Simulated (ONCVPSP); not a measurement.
Building the ONCV potential for S (PBE, scalar-relativistic).

- Element: S (Z = 16)
- Generator: ONCVPSP 4.0.1
- Type: optimised norm-conserving Vanderbilt (ONCV)
- Functional: PBE
- Relativity: scalar-relativistic
- Frozen core: [Ne]
- Valence charge: 6
- Reference configuration: 3s2 3p3 (charge +1)
- Partial waves: 3s: rc 1.05 bohr, ncon 5, nbas 9, qcut 6.2 1/bohr, 2 projectors, debl 0.5 Ha; 3p: rc 1.55 bohr, ncon 4, nbas 7, qcut 5 1/bohr, 2 projectors, debl 2.9 Ha; d scattering state at 0.02 Ha: rc 1.45 bohr, ncon 5, nbas 8, qcut 7.5 1/bohr, 2 projectors, debl 1 Ha
- Local potential: polynomial inside 0.70 bohr (lpopt 5, dvloc0 3 Ha)
- Core correction: Teter function, fcfact 4.5, rcfact 1.7

All-electron outer shells of the reference configuration (PBE, scalar-relativistic, ld1.x):

```csv
shell,level (eV),outermost node (bohr),outermost maximum (bohr)
2s,-223.45,0.13,0.39
2p,-168.27,–,0.33
3s,-27.63,0.60,1.39
3p,-16.80,0.58,1.55
```

(1) Does the generator finish with these settings?

Answers

(1) No. ONCVPSP 4.0.1 stopped with "optimize: ERROR ps0norm > uunorm, code will stop": the continuity conditions at rc already need more norm inside rc than the all-electron wave has, so norm conservation cannot be met. It happened in the s channel.

Run time: the ONCVPSP run behind this lasted 0.23 s of wall time on one thread (processor not recorded).
